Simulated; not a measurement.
Basis sets compared for Al(SbMe3)H3 (C₃H₁₂AlSb). Charge 0, multiplicity 1. Geometry r2SCAN-D4/def2-SVP. The program on 2 threads of AMD EPYC 7R13 on a shared host; times are rough, and most runs start from earlier orbitals.

```xyz
17

Al    1.063   -1.474   -2.268
Sb    0.058   -0.064   -0.099
C    -1.261    1.598   -0.480
C    -1.151   -1.121    1.340
C     1.421    0.903    1.263
H    -1.581    2.046    0.472
H    -2.138    1.243   -1.038
H    -0.732    2.348   -1.085
H    -2.022   -1.555    0.829
H    -0.559   -1.931    1.786
H    -1.487   -0.428    2.125
H     2.092    0.149    1.700
H     2.023    1.640    0.712
H     0.856    1.406    2.061
H     1.679   -0.234   -3.077
H    -0.330   -2.090   -2.774
H     2.068   -2.435   -1.469
```

In the def2 sets Sb takes a core potential; there is no spin–orbit coupling.

Binding counts from free atoms (Al doublet, Sb quartet, C triplet, H doublet) in the same basis, without a counterpoise term.

```csv
level,functions,energy (Eh),HOMO (eV),LUMO (eV),binding per atom (eV),wall time
PBE-D4/def2-SVP,146,-603.7027,-6.30,-0.77,3.40,2.3 s
PBE-D4/def2-TZVP,252,-603.9393,-6.37,-1.00,3.40,4.1 s
r2SCANh-D4/def2-TZVP (with forces),252,-604.2273,-7.04,-0.51,3.36,14 s
PBE0-D4/def2-SVP,146,-603.7735,-7.45,-0.01,3.37,3.2 s
PBE0-D4/def2-TZVP,252,-604.0027,-7.45,-0.24,3.37,7 s
```

(1) Estimate the rows for PBE-D4/def2-TZVPD, r2SCANh-D4/def2-TZVPD, PBE0-D4/def2-TZVPD.

Answers

(1) 
| level | functions | energy (Eh) | HOMO (eV) | LUMO (eV) | binding per atom (eV) | wall time |
| --- | --- | --- | --- | --- | --- | --- |
| PBE-D4/def2-TZVPD | 318 | -603.9403 | -6.38 | -1.09 | 3.40 | 3.2 s |
| r2SCANh-D4/def2-TZVPD | 318 | -604.2282 | -7.04 | -0.55 | 3.36 | 4.2 s |
| PBE0-D4/def2-TZVPD | 318 | -604.0036 | -7.45 | -0.36 | 3.37 | 4.5 s |
